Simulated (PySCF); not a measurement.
The multiplicity was assumed; other spin states weren't computed.

Delta-SCF ions had no search for a lower state. 

Cartesian coordinates (Å):
```xyz
19

Co     0.2701     0.0037     0.2531
Cl     2.5148     0.0020     0.0854
N     -1.7224     0.0056     0.4026
H     -2.2221     0.8230     0.0203
H     -2.2210    -0.8251     0.0485
H     -1.8444     0.0230     1.4351
N      0.3872     1.9694     0.3351
H      1.3761     2.1915     0.1221
H     -0.2163     2.5809    -0.2360
H      0.2457     2.2075     1.3330
N      0.3879    -1.9588     0.3919
H     -0.2128    -2.5868    -0.1641
H      1.3777    -2.1857     0.1886
H      0.2432    -2.1688     1.3957
Cl     0.2464     0.0359     2.5038
N      0.2916    -0.0253    -1.7445
H     -0.1102    -0.8550    -2.2074
H     -0.1056     0.7932    -2.2306
H      1.3143    -0.0305    -1.9325
```
Charge +1, spin multiplicity 1.

Problem. What is the computed charge on the central atom (meta-Löwdin), S1 oscillator strength and vertical ionisation energy (Delta-SCF) (PySCF with TPSSh-D3(BJ)/def2-TZVP // PBE-D3(BJ)/def2-SVP)?

Solution. 
```
Item                                         Value
----------------------------------------  --------
charge on the central atom (meta-Löwdin)    0.95 e
S1 oscillator strength                       0.001
vertical ionisation energy (Delta-SCF)    12.77 eV
```
